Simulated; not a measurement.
CClGeN, SMILES `N#[C][Ge][Cl]` (charge 0, multiplicity 1).

Cartesian coordinates (Å):
SMILES: [Ge]([C]#N)[Cl]
```xyz
4

N     -1.9360    -0.4185     0.0955
C     -0.8961     0.0330    -0.1317
Ge     0.7798     1.0673    -0.4891
Cl     2.0522    -0.6818    -0.8357
```
Charge 0, multiplicity 1.

Question: Give the natural occupations of the active orbitals, the CASSCF energy and the corrected energy for frozen-core SC-NEVPT2@CASSCF(6e,6o)/cc-pVTZ // B3LYP-D3(BJ)/def2-TZVP run with an electronic-structure code.

Answer: 
```
Property                                          Value
-------------------  ----------------------------------
natural occupations  1.98, 1.94, 1.94, 0.06, 0.06, 0.02
CASSCF energy                             -2627.4196 Ha
corrected energy                          -2627.9541 Ha
```
